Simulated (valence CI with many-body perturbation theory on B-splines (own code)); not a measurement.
## Energy levels of Ds⁹⁷⁺

Method: valence CI with perturbative core correlation (CI+MBPT): three valence electrons over a frozen Dirac-Fock core [Ne], radial functions for each j: 9 s, 9 p, 8 d, 6 f, 3 g, 1 h, with the one-electron correlation potential Σ1 (screened to all orders), the two-electron term Σ2, the three-electron term Σ3, Breit, model QED; selected single and double excitations, second order for the rest, scaled by the run's own slope (own B-spline code, finite nucleus).

The last digits are not significant, and no measured levels were compared; by estimate large intervals hold to a few tenths of a per cent, small ones and those within an open d or f shell to about a per cent.

Levels 1 to 35 of 35, with energies above the lowest level, (3s^2 3p1/2) J=1/2. "Leading %" is the weight of the configuration and term that name the level; weights of strongly mixed levels are sums over their largest components and can fall short, so below about 35 % the name and the second component can differ from the true leading terms, or belong to a minority configuration. In the jj column 3d3/2^4 stands for four electrons in 3d with j = 3/2. Lifetimes count E1, E2, E3, M1 and M2 decay at the calculated energies, and are blank where another channel may lead or the interval is too uncertain; long ones can be off by a factor of two.

```
No.  Configuration  Term    J  E (eV)  Leading %      g  Second component  Lifetime                Leading jj
  1          3s²3p   ²P°  1/2     0.0        100  0.615                                    3s^2 3p1/2 (100 %)
  2          3s3p²    ⁴P  1/2   322.7         46  1.980     33 % 3s3p² ²S   9.55 ps        3s 3p1/2^2 (100 %)
  3          3s²3p   ²P°  3/2  2731.3         99  1.300                     5.92 ps         3s^2 3p3/2 (99 %)
  4          3s3p²    ⁴P  3/2  2997.0         84  1.563     12 % 3s3p² ²D    860 fs     3s 3p1/2 3p3/2 (98 %)
  5          3s3p²    ²D  5/2  3028.6         65  1.297     34 % 3s3p² ⁴P   18.1 ps    3s 3p1/2 3p3/2 (100 %)
  6          3s²3d    ²D  3/2  3051.5         34  0.961     33 % 3s3p² ²D   57.3 fs     3s 3p1/2 3p3/2 (66 %)
  7          3s3p²    ²P  1/2  3079.2         67  1.298     33 % 3s3p² ⁴P   6.28 fs    3s 3p1/2 3p3/2 (100 %)
  8          3s²3d    ²D  3/2  3133.7         64  0.838     23 % 3s3p² ²D   4.31 fs         3s^2 3d3/2 (64 %)
  9         3s3p3d   ⁴F°  3/2  3341.9         66  0.576   18 % 3s3p3d ²D°   5.43 ps     3s 3p1/2 3d3/2 (93 %)
 10         3s3p3d   ²F°  5/2  3376.5         38  0.980   36 % 3s3p3d ⁴F°   10.2 ps    3s 3p1/2 3d3/2 (100 %)
 11            3p³   ²P°  3/2  3381.0         31  1.165      18 % 3p³ ²D°    105 fs      3p1/2^2 3p3/2 (63 %)
 12         3s3p3d   ⁴D°  1/2  3427.9         52  0.413   42 % 3s3p3d ²P°   8.20 fs    3s 3p1/2 3d3/2 (100 %)
 13         3s3p3d   ²P°  3/2  3453.9         21  1.240   20 % 3s3p3d ⁴D°   4.35 fs     3s 3p1/2 3d3/2 (70 %)
 14          3s²3d    ²D  5/2  3611.1         99  1.170                      354 fs         3s^2 3d5/2 (99 %)
 15          3p²3d    ²D  3/2  3729.7         44  0.764     32 % 3p²3d ⁴F   2.36 ps      3p1/2^2 3d3/2 (99 %)
 16         3s3p3d   ⁴P°  5/2  3882.7         38  1.334   32 % 3s3p3d ⁴D°    363 fs    3s 3p1/2 3d5/2 (100 %)
 17         3s3p3d   ²F°  7/2  3909.7         42  1.205   35 % 3s3p3d ⁴F°    406 fs    3s 3p1/2 3d5/2 (100 %)
 18         3s3p3d   ²F°  5/2  3927.8         49  1.014   25 % 3s3p3d ²D°    372 fs    3s 3p1/2 3d5/2 (100 %)
 19         3s3p3d   ²P°  3/2  3931.8         40  1.113   30 % 3s3p3d ²D°    195 fs     3s 3p1/2 3d5/2 (99 %)
 20          3p²3d    ²D  5/2  4265.1         37  1.170     18 % 3p²3d ⁴D    363 fs      3p1/2^2 3d5/2 (99 %)
 21          3s3p²    ⁴P  5/2  5747.1         65  1.426     34 % 3s3p² ²D   25.8 fs        3s 3p3/2^2 (100 %)
 22          3s3p²    ²S  1/2  5810.9         67  1.939     21 % 3s3p² ⁴P   8.54 fs        3s 3p3/2^2 (100 %)
 23          3s3p²    ²P  3/2  5822.4         57  1.171     32 % 3s3p² ²D   4.22 fs        3s 3p3/2^2 (100 %)
 24            3p³   ²D°  5/2  6075.6         43  1.188   23 % 3s3p3d ⁴D°   22.6 fs     3s 3p3/2 3d3/2 (57 %)
 25            3p³   ⁴S°  3/2  6094.6         34  1.401      28 % 3p³ ²D°   9.64 fs      3p1/2 3p3/2^2 (61 %)
 26         3s3p3d   ⁴P°  1/2  6111.7         78  2.107   10 % 3s3p3d ⁴D°   10.4 fs     3s 3p3/2 3d3/2 (92 %)
 27         3s3p3d   ⁴D°  3/2  6115.8         32  1.218   17 % 3s3p3d ⁴P°   5.07 fs     3s 3p3/2 3d3/2 (71 %)
 28         3s3p3d   ²F°  7/2  6123.1         49  1.174   42 % 3s3p3d ⁴F°   11.2 fs    3s 3p3/2 3d3/2 (100 %)
 29            3p³   ²P°  1/2  6126.4         63  0.611   19 % 3s3p3d ²P°   8.01 fs      3p1/2 3p3/2^2 (63 %)
 30            3p³   ²D°  5/2  6132.6         34  1.097   24 % 3s3p3d ⁴F°   5.38 fs     3s 3p3/2 3d3/2 (65 %)
 31         3s3p3d   ²D°  3/2  6177.9         53  1.011   16 % 3s3p3d ⁴P°   3.68 fs     3s 3p3/2 3d3/2 (90 %)
 32         3s3p3d   ²F°  5/2  6194.9         47  1.001      22 % 3p³ ²D°   3.03 fs     3s 3p3/2 3d3/2 (78 %)
 33         3s3p3d   ²P°  1/2  6211.2         48  0.609      29 % 3p³ ²P°   2.87 fs     3s 3p3/2 3d3/2 (71 %)
 34          3p²3d    ²F  5/2  6408.0         43  0.940     32 % 3p²3d ⁴F   18.4 fs  3p1/2 3p3/2 3d3/2 (86 %)
 35          3p²3d    ⁴F  3/2  6424.5         40  0.849     25 % 3p²3d ⁴D   10.5 fs  3p1/2 3p3/2 3d3/2 (96 %)
```

The ionisation energy to 3s² ¹S0 of the next ion comes out as 18634 eV (NIST: 18600 ± 400 eV (theoretical)). All 35 levels together are meant to be complete up to 6425.0 eV.

Run time: the run behind this needed 17 s on one thread of Arm Neoverse V1. The host was shared with other jobs.
